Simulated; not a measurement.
`CC(C)C(C)C(C)C` + `OBS` → `COBS` + `CCC(C)C(C)C`  (substitution at a C–C bond)

Calculated with an electronic-structure code (gas phase, PBE0-D4/def2-TZVP geometries, no zero-point term in ΔE). CCSD(T)/CBS adds triple-zeta CCSD(T) − MP2 to the extrapolated MP2 energy (def2 sets, frozen cores). Functionals use def2-TZVPP. Each species was taken in one conformer, which may not be the lowest.

`CC(C)C(C)C(C)C`:

Cartesian coordinates in Å:
```
C 1.894 1.034 0.397
C 0.979 -0.048 0.962
C 0.931 0.076 2.480
C -0.450 -0.064 0.373
C -0.996 1.335 0.112
C -0.594 -1.015 -0.830
C -2.049 -1.165 -1.255
C 0.271 -0.665 -2.034
H 2.912 0.897 0.770
H 1.566 2.029 0.709
H 1.936 1.029 -0.693
H 1.429 -1.022 0.727
H 1.936 0.084 2.910
H 0.439 1.007 2.780
H 0.378 -0.753 2.930
H -1.087 -0.506 1.150
H -0.488 1.829 -0.719
H -0.874 1.971 0.992
H -2.062 1.307 -0.118
H -0.260 -1.997 -0.468
H -2.696 -1.383 -0.400
H -2.159 -1.981 -1.975
H -2.423 -0.257 -1.735
H 1.336 -0.714 -1.803
H 0.082 -1.367 -2.850
H 0.051 0.338 -2.412
```

`OBS`:

Z-matrix (Å, degrees):
```
B
S 1 1.813
O 1 1.351 2 121.4
H 1 1.193 2 120.6 3 -180.0
H 2 1.340 1 96.0 3 180.0
H 3 0.961 1 115.3 2 0.0
```

`COBS`:

```xyz
9

C     1.044    0.980   -0.545
O    -0.014    0.065   -0.736
B    -0.604   -0.564    0.294
S    -1.946   -1.709   -0.096
H     1.290    1.090    0.515
H     1.923    0.623   -1.085
H     0.752    1.950   -0.952
H    -0.260   -0.380    1.428
H    -2.186   -2.055    1.177
```

`CCC(C)C(C)C`:

Z-matrix (Å, degrees):
```
C
C 1 1.520
H 1 1.092 2 112.0
H 1 1.093 2 111.1 3 120.0
H 1 1.094 2 111.0 3 -120.3
C 2 1.528 1 113.9 3 62.8
H 2 1.096 1 109.3 3 -59.7
H 2 1.094 1 108.6 3 -175.1
C 6 1.540 2 113.2 1 165.8
C 6 1.523 2 111.5 1 -67.8
H 6 1.099 2 107.1 1 49.3
C 9 1.523 6 112.1 2 -69.3
C 9 1.523 6 113.5 2 56.7
H 9 1.098 6 105.9 2 174.3
H 10 1.093 6 111.0 2 -179.6
H 10 1.094 6 111.4 2 -59.5
H 10 1.092 6 111.7 2 60.5
H 12 1.094 9 111.3 6 -53.2
H 12 1.094 9 111.7 6 67.4
H 12 1.093 9 110.8 6 -173.2
H 13 1.094 9 111.3 6 -66.8
H 13 1.092 9 112.2 6 54.2
H 13 1.093 9 110.5 6 174.1
```

**Question.** Is it downhill or uphill in electronic energy at CCSD(T)/CBS, and by how much? (Best estimate.)

**Answer.** The calculation gave: Uphill: ΔE = +0.47 eV.

**Question.** What do these levels give: PBE-D4, B2PLYP, PBE, CAM-B3LYP, MP2/def2-QZVPP, HF/CBS(def2)? (Best estimate.)

**Answer.** The calculation gave: PBE-D4 0.41, B2PLYP 0.36, PBE 0.35, CAM-B3LYP 0.30, MP2/def2-QZVPP 0.53, HF/CBS(def2) 0.22 eV.

Largest T1 diagnostic among the species: 0.013.

The D4 term adds +0.10 eV with B3LYP and +0.06 eV with PBE0; it sums over pairs of atoms, weighted by their polarisabilities, and B3LYP, whose exchange is more repulsive, gets the larger term. At CCSD(T), def2-SVP lies −0.05 eV from the extrapolated value and def2-TZVPP −0.01 eV. Leaving LDA and LC-ωPBE aside and taking each functional with its dispersion term where it has one, the values, not all of them listed here, spread over 0.10 eV, from BLYP-D4 to PBE-QIDH. LDA lies +0.12 eV from PBE without D4.

B3LYP here is the variant with VWN-RPA as its local correlation; programs differ in this.

Wall-clock times of runs on species here (6 to 26 atoms): BLYP-D4/def2-TZVPP single point (4 runs), 0.75 to 4.9 s each on 2 to 6 threads, plus one NVIDIA H100 GPU for 2 of the runs; CCSD(T)/def2-SVP single point (4 runs), 0.5 to 3.4 s each on 2 to 6 threads, plus one NVIDIA H100 GPU for 2 of the runs; PBE0-D4/def2-TZVPP single point (4 runs), 0.85 to 12 s each on 2 to 6 threads, plus one NVIDIA H100 GPU for 2 of the runs; MP2/def2-QZVPP single point (4 runs), 4.2 to 24 s each on 2 to 6 threads, plus one NVIDIA H100 GPU for 2 of the runs; CCSD(T)/def2-TZVPP single point (4 runs), 6 to 76 s each on 2 to 6 threads, plus one NVIDIA H100 GPU for 2 of the runs; PBE0-D4/def2-TZVP vibrational analysis (2 runs), 20 s to 2 min each on 2 threads. The processor wasn't recorded. Some GPUs were shared with other jobs. The program was a development build.
